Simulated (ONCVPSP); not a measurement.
Configuration tests for Ru (Z = 44) (ONCV)

- Element: Ru (Z = 44)
- Generator: ONCVPSP 4.0.1
- Type: optimised norm-conserving Vanderbilt (ONCV)
- Functional: revPBE
- Relativity: scalar-relativistic
- Frozen core: [Ar] 3d10
- Valence charge: 16
- Reference configuration: 4s2 4p6 4d7 5s1
- Partial waves: 4s+5s: rc 1.90 bohr, ncon 4, nbas 8, qcut 6.3 1/bohr, 3 projectors, debl 1.4 Ha; 4p: rc 1.05 bohr, ncon 4, nbas 9, qcut 8.9 1/bohr, 3 projectors, debl 2.3 Ha; 4d: rc 1.35 bohr, ncon 5, nbas 8, qcut 6 1/bohr, 2 projectors, debl 1 Ha
- Local potential: polynomial inside 1.05 bohr (lpopt 5, dvloc0 -1 Ha)
- Core correction: Teter function, fcfact 5.75, rcfact 1.75

Energies are relative to the spin-unpolarised reference configuration 4s2 4p6 4d7 5s1; without spin polarisation the order of configurations can differ from experiment.

| valence configuration | charge | ΔE all-electron (eV) | error AE − PS (meV) |
| --- | --- | --- | --- |
| 4s2 4p6 4d7 5s0 | +1 | 7.166 | -3.8 |
| 4s2 4p6 4d6 5s0 | +2 | 25.267 | -3.3 |
| 4s2 4p6 4d5 5s0 | +3 | 55.813 | -7.0 |
| 4s2 4p6 4d7 5s0 5p1 | 0 | 3.425 | -2.2 |

Levels in the configuration 4s2 4p6 4d7 5s0 5p1:

```
level  all-electron (eV)  pseudo (eV)
   4s            -77.951      -77.986
   4p            -48.021      -48.027
   4d             -6.732       -6.730
   5p             -1.654       -1.655
```

Note: ghosts flagged at negative energy: p at -334.1 eV; GHOST(+) flagged for s at 222.1 eV. A true bound ghost makes a file unfit for plane-wave use.

Timing: the ONCVPSP run behind this took 6.2 s on one thread (processor not recorded).
